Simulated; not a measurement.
Ideal-gas functions of CH4F2Ge, SMILES `[CH3][GeH]([F])[F]` at 800 K and 1 bar, from a frequency run at PBE0-D4/def2-TZVP.

Molar mass 126.65 g/mol, point group Cs (symmetry number 1), electronic degeneracy 1, moments of inertia 91.0, 97.769, 151.811 u Å². Harmonic wavenumbers (cm⁻¹, unscaled): 99, 181, 214, 245, 629, 681, 697, 719, 727, 826, 848, 1272, 1447, 1447, 2194, 3071, 3167, 3171.

Use S(trans) = R[1.5 ln M + 2.5 ln T − 1.1517]; rotational temperatures θ = 24.2544 K / I; S(rot) = R[ln(√π/σ · √(T³/θAθBθC)) + 1.5]; for each mode x = 1.438777 ν̃/T, S = R[x/(eˣ − 1) − ln(1 − e⁻ˣ)] and H = RT x/(eˣ − 1); 1 cm⁻¹ = 0.0119627 kJ/mol; R = 8.31446 J/(mol·K).

Problem. By hand: the entropy, in J/(mol·K).

Solution. Translation 189.8. Rotation: θ = 0.2665, 0.2481, 0.1598 K, giving 119.5. Vibration, mode by mode: 22.67, 17.68, 16.30, 15.20, 7.72, 7.13, 6.96, 6.73, 6.65, 5.75, 5.57, 3.04, 2.37, 2.37, 0.81, 0.22, 0.19, 0.19, in all 127.5. Electronic 0.0. Sum 436.8 J/(mol·K).

Problem. By hand: H − E and G − E in kJ/mol, counted from the electronic energy.

Solution. Zero-point energy ½ × 21635 × 0.0119627 = 129.4; thermal vibration 50.4; translation, rotation and pV give 4 RT = 26.6. H − E = 206.4 kJ/mol, and G − E = 206.4 − 800 × 436.8/1000 = -143.0 kJ/mol.

Vibration gives 29 % of the entropy, 22.7 J/(mol·K) of it from the mode under 150 cm⁻¹: soft modes count most, and the harmonic formula is weakest for them.

Wall times of runs on this molecule (8 atoms): PBE0-D4/def2-TZVP relaxation, 19 s; PBE0-D4/def2-TZVP vibrational analysis, 97 s. They ran on 2 threads (processor not recorded). The program was a development build.
